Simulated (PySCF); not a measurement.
# Which determinant of AtN lies lowest?

Unrestricted PBE0; basis At cc-pVDZ-PP with ECP60, N cc-pVDZ; scalar-relativistic core potentials; PySCF 2.14. Outer shells of the fragments: At 5d10 6s2 6p5; N 2s2 2p3.

Followed along the bond (rough minima from three points):

```json
{"2Ms+1": "3", "unpaired": "π ↑↑", "⟨S²⟩ at the start": "2.02", "R at minimum (Å)": "2.13", "Te (eV)": "0.00"}
{"2Ms+1": "1", "unpaired": "π ↑↓", "⟨S²⟩ at the start": "1.00", "R at minimum (Å)": "2.10", "Te (eV)": "0.52"}
{"2Ms+1": "5", "unpaired": "σ ↑, π ↑↑↑", "⟨S²⟩ at the start": "6.01", "R at minimum (Å)": "none in the scan", "Te (eV)": "≤ 3.11"}
```

Solutions found at the starting distance of 2.080 Å, counted from the lowest of them; the search is not exhaustive and high or unbound solutions are not listed, so other states can lie among these:

| 2Ms+1 | unpaired | term | E (eV) | ⟨S²⟩ | ⟨Lz²⟩ | μ (D) |
| --- | --- | --- | --- | --- | --- | --- |
| 3 | π ↑↑ | ³Σ⁻ | 0.00 | 2.02 | 0.00 | -1.89 |
| 1 | π ↑↓ | mixed | 0.51 | 1.00 | 2.01 | -2.09 |
| 1 | none | mixed | 1.89 | 0.00 | 2.00 | -2.69 |
| 3 | σ ↑, π ↑ | mixed | 3.31 | 2.43 | 1.00 | -1.07 |
| 1 | σ ↓, π ↑ | mixed | 3.70 | 1.34 | 1.00 | -1.22 |
| 3 | σ ↑, π ↑ | ³Π | 3.80 | 2.01 | 1.00 | -2.77 |

A term symbol is given only where ⟨S²⟩ and ⟨Lz²⟩ are close to those of a pure state; real π, δ and φ orbitals otherwise mix terms. A positive dipole means At(−)N(+).

These are scalar-relativistic numbers at best; spin–orbit coupling would shift them, the dissociation energy most. Counting both spins, an empty level lies below a filled one in some of these solutions, because spin and occupation are held.

The PySCF run behind this (2 atoms in its input) needed 10 s on one thread of Intel Xeon Platinum 8488C (Sapphire Rapids). The host was shared with other jobs.
